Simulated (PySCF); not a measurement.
B(F)(Cl)2(OH2) (BCl₂FH₂O), SMILES FB(Cl)Cl.O (of its parts, which are bonded in the computed structure), neutral, multiplicity 1.

Geometry: PBE0-D3(BJ)/def2-SVP.

The numbers are results of CAM-B3LYP/def2-TZVP run with PySCF, not measurements.

The molecule is in vacuum.

```yaml
total_energy: -1121.75438 hartree
highest_occupied_level: -9.85 eV
lowest_empty_level: 0.32 eV
orbital_gap: 10.16 eV
dipole_moment: 1.017 e·Å
quadrupole, principal values (traceless, Buckingham form, about the centre of nuclear charge): -8.36, -4.19, 12.55 D·Å
mean_static_polarisability: 44.0 bohr³ (6.52 Å³)
polarisability_principal_values: 37.2, 43.8, 51.0 bohr³
```
